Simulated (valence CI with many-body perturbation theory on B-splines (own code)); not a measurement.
## Lr LXIII in brief

Level of theory: relativistic CI+MBPT: five valence electrons over a frozen Dirac-Fock core [Kr], a basis of 7 s, 7 p, 8 d, 6 f, 4 g, 1 h functions for each j, with the one-electron correlation potential Σ1 (screened to all orders), the two-electron term Σ2, the three-electron term Σ3, Breit, model QED; selected single and double excitations, second order for the rest, scaled by the run's own slope (own B-spline code, finite nucleus).

The last digits are not significant, and no measured levels were compared; by estimate large intervals hold to a few tenths of a per cent, small ones and those within an open d or f shell to about a per cent. Excitations out of the core, of the other parity, are not computed and may begin above about 222 eV (a cautious bound); beyond it only levels of the ground parity were kept, without lifetimes.

Levels are named by their leading jj configuration (3d3/2^4 stands for four electrons in 3d with j = 3/2), which in mixed levels can hold well under half, so a name can repeat and another be missing.

Rates and lifetimes use the calculated energies. Strong lines usually hold to 10 to 20 %, long lifetimes can be off by a factor of two.

Problem. What is the ground level?

Solution. (4d3/2^4 4d5/2) J=5/2, composition 28 % 4d5 2D + 22 % 4d5 4P + 21 % 4d5 2F, g = 1.221.

Problem. How well does LS coupling describe the low levels?

Solution. Among the lowest 20 levels the leading LS term, summed over configurations, holds 50 % on average. For single configurations the figures are 50 % in LS and 99 % in jj coupling. Terms mix most in the J = 5/2 level at 0.00 eV, where the leading one holds 28 %.

Problem. What is the ionisation energy?

Solution. 4167.2 eV; NIST lists 4165 ± 15 eV (theoretical).

Run time: the run behind this needed 4 min of wall time on one thread of Intel Xeon at 2.3 GHz. The host was shared, so the time is rough.
